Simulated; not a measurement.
The gradient vanishes at this geometry of ClH3Si3 (point group Cs).

```xyz
7

Cl     2.5294    -0.2317    -1.1986
Si    -0.8798     1.1393    -0.0806
Si    -1.0457    -0.9923    -0.0184
Si     1.0313    -0.0730     0.2489
H     -1.5344     2.4725    -0.3102
H     -1.8995    -2.2194    -0.1733
H      1.7989    -0.0953     1.5321
```
Charge 0, spin multiplicity 1.

A frequency calculation with PBE/def2-TZVP, restricted follows. What does it show?

Minimum. Modes (cm⁻¹): 108, 156, 278, 341, 365, 402, 450, 513, 600, 607, 633, 776, 2104, 2107, 2140. Another start of this set ends 3.83 kJ/mol lower at this level (Cl[Si@@H]1[Si][SiH2]1; C1).
